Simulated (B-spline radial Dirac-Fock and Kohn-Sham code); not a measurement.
Level of theory: independent-particle radiative and Coulomb Auger rates from relativistic LDA hole-state orbitals, with Dirac-Fock energies; a radial atomic solver. Free neutral atoms.

Question: Order these holes by natural width, smallest first.
A. Pb L2 (2p1/2)
B. Ds L3 (2p3/2)
C. Er M4 (3d3/2)
D. I L2 (2p1/2)
E. Si K (1s)

Answer: E (0.445 eV), C (2.15 eV), D (2.97 eV), A (6.09 eV), B (14.0 eV).

Values without a named source are computed, but for edge energies of neutral atoms, which are taken from tables.
